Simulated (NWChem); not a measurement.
System: C2HCl2 cation

The following NWChem deck was run.

```
start job
memory heap 200 mb stack 900 mb global 1100 mb
charge 1
geometry units angstroms noautosym nocenter noautoz
  Cl    -0.260444    -2.080120     0.000000
  C      0.242298    -0.602786     0.000000
  C      0.678684     0.621104     0.000000
  Cl    -0.324744     1.980280     0.000000
  H      1.778086     0.755737     0.000000
end
basis spherical
  Cl library 6-31g*
  C library 6-31g*
  H library 6-31g*
end
dft
  xc pbe0
  iterations 150
end
cosmo
  do_cosmo_smd true
  solvent chcl3
end
task dft energy
```

Parts of the log:

```
             Northwest Computational Chemistry Package (NWChem) 7.3.0
             --------------------------------------------------------

                             Geometry "geometry" -> ""
                             -------------------------

 Output coordinates in angstroms (scale by  1.889725989 to convert to a.u.)

  No.       Tag          Charge          X              Y              Z
 ---- ---------------- ---------- -------------- -------------- --------------
    1 Cl                  17.0000    -0.26044400    -2.08012000     0.00000000
    2 C                    6.0000     0.24229800    -0.60278600     0.00000000
    3 C                    6.0000     0.67868400     0.62110400     0.00000000
    4 Cl                  17.0000    -0.32474400     1.98028000     0.00000000
    5 H                    1.0000     1.77808600     0.75573700     0.00000000

 Effective nuclear repulsion energy (a.u.)     168.8299882139

                                 NWChem DFT Module
                                 -----------------

 Summary of "ao basis" -> "ao basis" (spherical)
 ------------------------------------------------------------------------------
       Tag                 Description            Shells   Functions and Types
 ---------------- ------------------------------  ------  ---------------------
 Cl                          6-31g*                  8       18   4s3p1d
 C                           6-31g*                  6       14   3s2p1d
 H                           6-31g*                  2        2   2s

 in cosmo_initialize ...
 calling solv_data for solv:chcl3

 solvent parameters
 solvname_short: chcl3
 solvname_long:  chloroform
 dielec:        4.7113
 dielecinf:     2.0906
 nonaqueous SMD model solvent descriptors
 dielec:        4.7113
 sola:          0.1500
 solb:          0.0200
 solc:          0.0000
 solg:         38.3900
 solh:          0.7500
 soln:          1.4459

          ---------------
          -cosmo- solvent
          ---------------
 Cosmo: York-Karplus, doi: 10.1021/jp992097l
 dielectric constant -eps-     =   4.71
 screen = (eps-1)/(eps    )    =   0.78774
 surface charge correction     = lagrangian

   van der Waals surface
 --------------------------

 ---------- ATOMIC COORDINATES (A.U.) ------------ VDWR(ANG.) --
     1   -0.49216780   -3.93085682    0.00000000     2.380
     2    0.45787683   -1.13910037    0.00000000     1.850
     3    1.28252679    1.17371637    0.00000000     1.850
     4   -0.61367718    3.74218658    0.00000000     2.380
     5    3.36009532    1.42813585    0.00000000     1.200
 number of segments per atom =        128
 number of   points per atom =        128
 atom (   nspa,  nppa )
 ----------------------
    1 (    106,     0 )       0
    2 (     32,     0 )       0
    3 (     36,     0 )       0
    4 (    102,     0 )       0
    5 (     56,     0 )       0
 number of -cosmo- surface points =      332
 molecular surface =    134.244 angstrom**2
 molecular volume  =    117.234 angstrom**3
 -lineq- algorithm             =   0
 -bem- low  level              =   3
 -bem- from -octahedral-
 gaussian surface charge width =   4.50000
 degree of switching           =   1.00000
 switching function tolerance  =   0.00010
 atomic radii =
 --------------
    1 17.000  2.380
    2  6.000  1.850
    3  6.000  1.850
    4 17.000  2.380
    5  1.000  1.200
 ...... end of -cosmo- initialization ......

 nat:                     5
 ixmem:                  1509
 calling mnsol_interface()
 G(SMD-CDS) energy (kcal/mol)  =    -1.321
 SMD-CDS SASA (angstrom**2)    =   121.964

            General Information
            -------------------
          SCF calculation type: DFT
          Wavefunction type:  closed shell.
          No. of atoms     :     5
          No. of electrons :    46
           Alpha electrons :    23
            Beta electrons :    23
          Charge           :     1
          Spin multiplicity:     1
          Use of symmetry is: off; symmetry adaption is: off
          Maximum number of iterations: 150
          AO basis - number of functions:    66
                     number of shells:    30
          Convergence on energy requested:  1.00D-06
          Convergence on density requested:  1.00D-05
          Convergence on gradient requested:  5.00D-04

              XC Information
              --------------
                         PBE0 Method XC Functional
                     Hartree-Fock (Exact) Exchange  0.250
          PerdewBurkeErnzerhof Exchange Functional  0.750
            Perdew 1991 LDA Correlation Functional  1.000 local
           PerdewBurkeErnz. Correlation Functional  1.000 non-local

             Grid Information
             ----------------
          Grid used for XC integration:  medium
          Radial quadrature: Mura-Knowles
          Angular quadrature: Lebedev.
          Tag              B.-S. Rad. Rad. Pts. Rad. Cut. Ang. Pts.
          ---              ---------- --------- --------- ---------
          Cl                  1.00       88          11.0       590
          C                   0.70       49           8.0       434
          H                   0.35       45          10.0       434
          Grid pruning is: on
          Number of quadrature shells:   319
          Spatial weights used:  Erf1

      Superposition of Atomic Density Guess
      -------------------------------------

 Sum of atomic energies:        -994.71990627

 Renormalizing density from      47.00 to     46

      Non-variational initial energy
      ------------------------------

 Total energy =    -982.888232
 1-e energy   =   -1671.236285
 2-e energy   =     519.518065
 HOMO         =      -0.545561
 LUMO         =      -0.401427

   convergence    iter        energy       DeltaE   RMS-Dens  Diis-err
 ---------------- ----- ----------------- --------- --------- ---------
     COSMO gas phase
 d= 0,ls=0.0,diis     1   -996.2157399989 -1.17D+03  3.83D-02  1.20D+00
 d= 0,ls=0.0,diis     2   -995.4914102268  7.24D-01  3.12D-02  5.93D+00
 d= 0,ls=0.0,diis     3   -996.3284026960 -8.37D-01  8.26D-03  9.34D-02
 d= 0,ls=0.0,diis     4   -996.3339224832 -5.52D-03  3.89D-03  7.93D-02
 d= 0,ls=0.0,diis     5   -996.3463918378 -1.25D-02  7.51D-04  2.90D-03
  Resetting Diis
 d= 0,ls=0.0,diis     6   -996.3467303140 -3.38D-04  2.79D-04  4.92D-04
 d= 0,ls=0.0,diis     7   -996.3467918185 -6.15D-05  1.45D-04  1.50D-05
 d= 0,ls=0.0,diis     8   -996.3467911609  6.58D-07  7.33D-05  2.52D-05
 d= 0,ls=0.0,diis     9   -996.3467952766 -4.12D-06  1.66D-05  7.33D-07
 d= 0,ls=0.0,diis    10   -996.3467953895 -1.13D-07  7.46D-06  6.08D-08

   convergence    iter        energy       DeltaE   RMS-Dens  Diis-err
 ---------------- ----- ----------------- --------- --------- ---------
     COSMO solvation phase
 d= 0,ls=0.0,diis     1   -996.4237201897 -7.69D-02  3.61D-03  3.93D-03
 d= 0,ls=0.0,diis     2   -996.4242799413 -5.60D-04  1.03D-03  5.35D-03
 d= 0,ls=0.0,diis     3   -996.4250355464 -7.56D-04  2.39D-04  2.18D-04
 d= 0,ls=0.0,diis     4   -996.4250584481 -2.29D-05  1.13D-04  7.19D-05
 d= 0,ls=0.0,diis     5   -996.4250676272 -9.18D-06  2.89D-05  6.05D-06
 d= 0,ls=0.0,diis     6   -996.4250683423 -7.15D-07  1.25D-05  7.03D-07
 d= 0,ls=0.0,diis     7   -996.4250684830 -1.41D-07  3.29D-06  3.24D-08

         Total DFT energy =     -996.425068483038
      One electron energy =    -1690.201681248545
           Coulomb energy =      598.418262844983
    Exchange-Corr. energy =      -66.963981618700
 Nuclear repulsion energy =      168.829988213926

             COSMO energy =       -6.507656674702

 Numeric. integr. density =       46.000000752089

                                COSMO-SMD solvation results
                                ---------------------------

             internal energy in gas <Psi(g)|H|Psi(g)> =      -996.346795389549
         internal energy in solvent <Psi(s)|H|Psi(s)> =      -996.345266909804
                               delta internal energy  =         0.001528479745 (    0.96 kcal/mol)
   total free energy in solvent <Psi(s)|H+V/2|Psi(s)> =      -996.422963617152
 polarization energy contribution <Psi(s)|V/2|Psi(s)> =        -0.077696707348 (  -48.76 kcal/mol)
    total free energy in solvent including G(SMD-CDS) =      -996.425068483038
                       G(SMD-CDS) energy contribution =        -0.002104865886 (   -1.32 kcal/mol)
     1 M fixed-concentration free energy of solvation =        -0.078273093489 (  -49.12 kcal/mol)

                       DFT Final Molecular Orbital Analysis
                       ------------------------------------

 Vector   21  Occ=2.000000D+00  E=-4.720423D-01
              MO Center= -5.6D-02,  7.6D-01, -5.0D-09, r^2= 3.6D+00
   Bfn.  Coefficient  Atom+Function         Bfn.  Coefficient  Atom+Function
  ----- ------------  ---------------      ----- ------------  ---------------
    55      0.544082  4 Cl pz                 9     -0.369365  1 Cl pz
    37      0.279253  3 C  pz                59      0.236537  4 Cl pz
    51     -0.211471  4 Cl pz                41      0.180643  3 C  pz
    13     -0.161053  1 Cl pz                 5      0.139483  1 Cl pz
    23      0.087846  2 C  pz                61     -0.030247  4 Cl d -1

 Vector   22  Occ=2.000000D+00  E=-4.165931D-01
              MO Center= -1.9D-01,  1.8D+00,  3.5D-11, r^2= 1.5D+00
   Bfn.  Coefficient  Atom+Function         Bfn.  Coefficient  Atom+Function
  ----- ------------  ---------------      ----- ------------  ---------------
    53      0.612591  4 Cl px                54      0.407725  4 Cl py
    57      0.288333  4 Cl px                49     -0.235489  4 Cl px
    58      0.211602  4 Cl py                24      0.180594  2 C  s
    50     -0.156915  4 Cl py                66     -0.120392  5 H  s
    65     -0.115902  5 H  s                 35     -0.112337  3 C  px

 Vector   23  Occ=2.000000D+00  E=-3.715575D-01
              MO Center=  5.7D-04,  3.0D-01, -3.5D-09, r^2= 3.6D+00
   Bfn.  Coefficient  Atom+Function         Bfn.  Coefficient  Atom+Function
  ----- ------------  ---------------      ----- ------------  ---------------
    55      0.490423  4 Cl pz                23     -0.363940  2 C  pz
     9      0.359249  1 Cl pz                37     -0.268598  3 C  pz
    59      0.268266  4 Cl pz                27     -0.238452  2 C  pz
    13      0.209030  1 Cl pz                51     -0.187013  4 Cl pz
    41     -0.157600  3 C  pz                 5     -0.133301  1 Cl pz

 Vector   24  Occ=0.000000D+00  E=-2.353619D-01
              MO Center=  1.7D-01, -6.0D-01, -1.8D-10, r^2= 2.6D+00
   Bfn.  Coefficient  Atom+Function         Bfn.  Coefficient  Atom+Function
  ----- ------------  ---------------      ----- ------------  ---------------
    21      0.536151  2 C  px                25      0.434978  2 C  px
     7     -0.360473  1 Cl px                11     -0.272677  1 Cl px
    54     -0.252476  4 Cl py                26     -0.215308  2 C  py
    22     -0.168852  2 C  py                58     -0.148508  4 Cl py
    66     -0.135143  5 H  s                  3      0.132112  1 Cl px

 Vector   25  Occ=0.000000D+00  E=-1.036966D-01
              MO Center=  3.6D-01,  4.0D-02, -4.0D-09, r^2= 2.6D+00
   Bfn.  Coefficient  Atom+Function         Bfn.  Coefficient  Atom+Function
  ----- ------------  ---------------      ----- ------------  ---------------
    41     -0.618194  3 C  pz                27      0.565905  2 C  pz
    37     -0.475088  3 C  pz                23      0.453007  2 C  pz
    13     -0.238469  1 Cl pz                 9     -0.213320  1 Cl pz
    59      0.210927  4 Cl pz                55      0.203537  4 Cl pz
    15      0.097636  1 Cl d -1               5      0.076997  1 Cl pz

 Vector   26  Occ=0.000000D+00  E=-6.103677D-02
              MO Center= -1.1D-01, -1.2D+00,  4.8D-09, r^2= 3.5D+00
   Bfn.  Coefficient  Atom+Function         Bfn.  Coefficient  Atom+Function
  ----- ------------  ---------------      ----- ------------  ---------------
    24      1.469958  2 C  s                 12     -0.888751  1 Cl py
    10     -0.791450  1 Cl s                 38     -0.657202  3 C  s
     8     -0.490338  1 Cl py                26     -0.432076  2 C  py
    58     -0.315798  4 Cl py                56      0.314140  4 Cl s
     6     -0.288698  1 Cl s                 11     -0.262704  1 Cl px

     Multipole analysis of the density
     ---------------------------------

     L   x y z        total         alpha         beta         nuclear
     -   - - -        -----         -----         ----         -------
     0   0 0 0      1.000000    -23.000000    -23.000000     47.000000

     1   1 0 0      0.657472      2.827160      2.827160     -4.996847
     1   0 1 0     -1.241648      0.164957      0.164957     -1.571562
     1   0 0 1     -0.000000     -0.000000     -0.000000      0.000000

     2   2 0 0    -20.655082    -26.796285    -26.796285     32.937487
     2   1 1 0      1.464260     -1.542718     -1.542718      4.549696
     2   1 0 1      0.000000      0.000000      0.000000      0.000000
     2   0 2 0    -13.962358   -266.399008   -266.399008    518.835659
     2   0 1 1      0.000000      0.000000      0.000000      0.000000
     2   0 0 2    -25.680887    -12.840444    -12.840444      0.000000
```

Level: PBE0/6-31G* (spherical d), SMD on the gas-phase geometry. All runs use the structure optimised with PBE0/def2-SVP. Solvent: chloroform.
